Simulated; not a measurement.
Reactions of Br$_{2}$HInO, SMILES `[OH][In]([Br])[Br]`.

Program: an electronic-structure code. Geometries: PBE0-D4/def2-TZVP. ΔE: electronic, gas phase. CCSD(T)/CBS adds triple-zeta CCSD(T) − MP2 to the extrapolated MP2 energy (def2 sets, frozen cores). This one scheme is used for every species, atoms too. Functionals use def2-TZVPP. No spin–orbit coupling; open shells (•) take unrestricted orbitals. Spin–orbit coupling would lower the free atoms: clearly for Br. Elements past krypton have def2 core potentials. Bonds to Br, In are less sure, by a few kJ/mol each and by 10 to 20 or more in all where they break to atoms, as the def2 sets lack core-valence functions. Scalar relativity is left out up to krypton. One conformer a species, not always the lowest.

```json
{"reaction": "`[OH][In]([Br])[Br]` + H₂S → `[SH][In]([Br])[Br]` + H₂O", "CCSD/CBS(def2) (kJ/mol)": "-68", "CCSD(T)/def2-SVP (kJ/mol)": "-61", "ωB97M-V (kJ/mol)": "-67", "CCSD(T)/CBS(def2) (kJ/mol)": "-68"}
{"reaction": "`[OH][In]([Br])[Br]` + `FC(F)F` → `[OH][InH][Br]` + `FC(F)(F)Br`", "CCSD/CBS(def2) (kJ/mol)": "213", "CCSD(T)/def2-SVP (kJ/mol)": "214", "ωB97M-V (kJ/mol)": "196", "CCSD(T)/CBS(def2) (kJ/mol)": "209"}
{"reaction": "`[OH][In]([Br])[Br]` + HBr → `[Br][In]([Br])[Br]` + H₂O", "CCSD/CBS(def2) (kJ/mol)": "-108", "CCSD(T)/def2-SVP (kJ/mol)": "-99", "ωB97M-V (kJ/mol)": "-104", "CCSD(T)/CBS(def2) (kJ/mol)": "-105"}
{"reaction": "`[OH][In]([Br])[Br]` + HCl → `[OH][In]([Cl])[Br]` + HBr", "CCSD/CBS(def2) (kJ/mol)": "22", "CCSD(T)/def2-SVP (kJ/mol)": "17", "ωB97M-V (kJ/mol)": "19", "CCSD(T)/CBS(def2) (kJ/mol)": "21"}
{"reaction": "`[OH][In]([Br])[Br]` + NH₃ → `[NH2][In]([OH])[Br]` + HBr", "CCSD/CBS(def2) (kJ/mol)": "120", "CCSD(T)/def2-SVP (kJ/mol)": "118", "ωB97M-V (kJ/mol)": "119", "CCSD(T)/CBS(def2) (kJ/mol)": "118"}
{"reaction": "`[OH][In]([Br])[Br]` → Br• + `[OH][In][Br]`•", "CCSD/CBS(def2) (kJ/mol)": "341", "CCSD(T)/def2-SVP (kJ/mol)": "316", "ωB97M-V (kJ/mol)": "328", "CCSD(T)/CBS(def2) (kJ/mol)": "350"}
{"reaction": "`[OH][In]([Br])[Br]` + `CCB(S)Cl` → `[OH][In]([Cl])[Br]` + `CCB(S)Br`", "CCSD/CBS(def2) (kJ/mol)": "26", "CCSD(T)/def2-SVP (kJ/mol)": "33", "ωB97M-V (kJ/mol)": "28", "CCSD(T)/CBS(def2) (kJ/mol)": "25"}
```

Largest T1 diagnostic: 0.018, for `[OH][In][Br]`•.

Wall times of runs on species here (2 to 11 atoms): PBE0-D4/def2-TZVPP single point (16 runs), 0.2 to 6.5 s each on 2 to 4 threads; B97M-V/def2-TZVPP single point (16 runs), 0.55 to 16 s each on 2 to 4 threads; CCSD(T)/def2-TZVPP single point (16 runs), 0.25 s to 5.6 min each on 2 to 4 threads, plus one NVIDIA H100 GPU for 2 of the runs; PBE0-D4/def2-TZVP vibrational analysis (16 runs), 0.8 s to 3.9 min each on 2 to 4 threads, plus one NVIDIA H100 GPU for one of the runs. They ran on various AMD EPYC, Arm Neoverse and Intel Xeon processors (where recorded). Some hosts and some GPUs were shared, so the times are rough. The program was a development build.
